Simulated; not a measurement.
Harmonic frequencies (cm⁻¹) at PBE0-D4/def2-TZVP from the program: 71, 169, 235, 287, 350, 395, 439, 491, 538, 577, 594, 694, 717, 745, 754, 826, 885, 932, 945, 1375, 1894, 1901, 2220, 2245, 2435, 3075, 3142.

Each molecule was computed in one conformer, which needn't be the lowest.

Q: Which molecule is it?
A. `C[SiH]1[CH2][Al]1[SH]`
B. `[AlH2][CH2][SiH2][SeH]`
C. `[CH3][AlH][SiH2][SeH]`
D. `OC(S)O[SiH3]`

A: B.

Wall-clock times of runs on species here: PBE0-D4/def2-TZVP vibrational analysis (4 runs), 2.3 to 3.2 min each. They ran on 4 threads of virtual AMD Turin (where recorded). Some shared hosts; development build.
